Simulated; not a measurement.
Computed with an electronic-structure code on PBE0-D4/def2-TZVP structures; ΔE is electronic, products minus reactants. CCSD(T)/CBS is the MP2 limit (def2-TZVPP, def2-QZVPP) plus CCSD(T) − MP2 in def2-TZVPP, frozen cores. DFT in def2-TZVPP. One conformer a species, not always the lowest.

Reaction (formal exchange of groups at the Si–C bond): `OC(F)[SiH2][SiH3]` + `OCC=S` → `[SiH3][SiH2]CC=S` + `OC(O)F`

Is it downhill or uphill in electronic energy at CCSD(T)/CBS, and by how much? (An estimate is asked.)

The program gave: Downhill: ΔE = -0.91 eV.

What do these levels give: B2PLYP, r2SCAN, MP2/def2-TZVPP, CCSD/def2-TZVPP, CCSD(T)/def2-TZVPP, SCS-MP2/def2-QZVPP? (An estimate is asked.)

Computed: B2PLYP -0.87, r2SCAN -0.89, MP2/def2-TZVPP -1.02, CCSD/def2-TZVPP -0.94, CCSD(T)/def2-TZVPP -0.94, SCS-MP2/def2-QZVPP -0.94 eV.

Largest T1 diagnostic among the species: 0.016.

The D4 term adds −0.08 eV with B3LYP and −0.04 eV with PBE0; it sums over pairs of atoms, weighted by their polarisabilities, and B3LYP, whose exchange is more repulsive, gets the larger term. From PBE to PBE0 (25 % exact exchange), in def2-TZVPP and without D4, ΔE moves by −0.10 eV.

B3LYP here is the variant with VWN-RPA as its local correlation; programs differ in this.

Wall-clock times of runs on species here (7 to 13 atoms): PBE0-D4/def2-TZVPP single point (4 runs), 2.1 to 6.5 s each; CCSD(T)/def2-TZVPP single point (4 runs), 44 s to 6 min each. They ran on 2 to 4 threads of Arm Neoverse V1. The hosts were shared, and the program was a development build.
